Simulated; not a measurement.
Consider the substitution at a C–S bond: `CSCO` + `N[AsH2]` → `OCN[AsH2]` + CH₃SH.

Computed with an electronic-structure code on PBE0-D4/def2-TZVP structures; ΔE is electronic, products minus reactants. CCSD(T)/CBS is the MP2 limit (def2-TZVPP, def2-QZVPP) plus CCSD(T) − MP2 in def2-TZVPP, frozen cores. This one scheme is used for every species. DFT in def2-TZVPP. B3LYP here is the variant with VWN-RPA as its local correlation; programs differ in this. For As outer-core shells are correlated without core-valence functions, which leaves a few kJ/mol of doubt a bond. Scalar relativity is left out up to krypton. Each species was taken in one conformer, which may not be the lowest.

`CSCO`:

```xyz
10

C     1.317    0.532    0.597
S    -0.445    0.810    0.833
C    -1.096   -0.571   -0.122
O    -0.834   -0.505   -1.496
H     1.840    1.389    1.022
H     1.642   -0.374    1.111
H     1.551    0.462   -0.465
H    -2.170   -0.586    0.101
H    -0.655   -1.505    0.232
H    -1.150    0.347   -1.814
```

`N[AsH2]`:

Z-matrix (Å, degrees):
```
N
As 1 1.854
H 1 1.010 2 114.8
H 1 1.011 2 110.5 3 123.6
H 2 1.536 1 101.2 3 -27.8
H 2 1.524 1 95.5 3 64.6
```

`OCN[AsH2]`:

```xyz
10

O    -1.065    0.398   -1.730
C    -0.640   -0.128   -0.505
N     0.379    0.708    0.084
As    1.310    0.086    1.557
H    -0.278    0.531   -2.268
H    -1.548   -0.210    0.107
H    -0.212   -1.134   -0.614
H     0.022    1.639    0.262
H     1.833   -1.167    0.861
H     0.200   -0.725    2.248
```

CH₃SH:

```xyz
6

C     0.457   -0.055    0.172
S    -0.888    0.820   -0.657
H     0.214   -0.267    1.213
H     1.317    0.614    0.146
H     0.717   -0.975   -0.350
H    -1.817   -0.138   -0.523
```

**Question.** Is it downhill or uphill in electronic energy at CCSD(T)/CBS, and by how much? (Estimate.)

**Answer.** Computed: Uphill: ΔE = +2.5 kcal/mol.

**Question.** What do these levels give: PBE-D4, PBE0-D4, B3LYP-D4, ωB97X-V, PBE, PBE0, HF/def2-TZVPP, SCS-MP2/def2-TZVPP, CCSD/def2-TZVPP, SCS-MP2/def2-QZVPP, HF/CBS(def2), MP2/CBS(def2)? (An estimate is asked.)

**Answer.** The calculation gave: PBE-D4 3.5, PBE0-D4 3.0, B3LYP-D4 2.6, ωB97X-V 2.4, PBE 3.5, PBE0 3.0, HF/def2-TZVPP 0.9, SCS-MP2/def2-TZVPP 1.9, CCSD/def2-TZVPP 1.3, SCS-MP2/def2-QZVPP 2.4, HF/CBS(def2) 0.9, MP2/CBS(def2) 3.3 kcal/mol.

Largest T1 diagnostic among the species: 0.011.

Wall times of runs on species here (6 to 10 atoms): PBE-D4/def2-TZVPP single point (4 runs), 0.4 to 2.6 s each; B3LYP-D4/def2-TZVPP single point (4 runs), 0.5 to 4.7 s each; wB97X-V/def2-TZVPP single point (4 runs), 0.9 to 6.5 s each; MP2/def2-QZVPP single point (3 runs), 11 to 21 s each; PBE0-D4/def2-TZVP relaxation (4 runs), 2.7 to 26 s each; CCSD(T)/def2-TZVPP single point (4 runs), 1.4 s to 1.7 min each. They ran on 2 to 4 threads of various AMD EPYC and Intel Xeon processors. The hosts were shared, and the program was a development build.
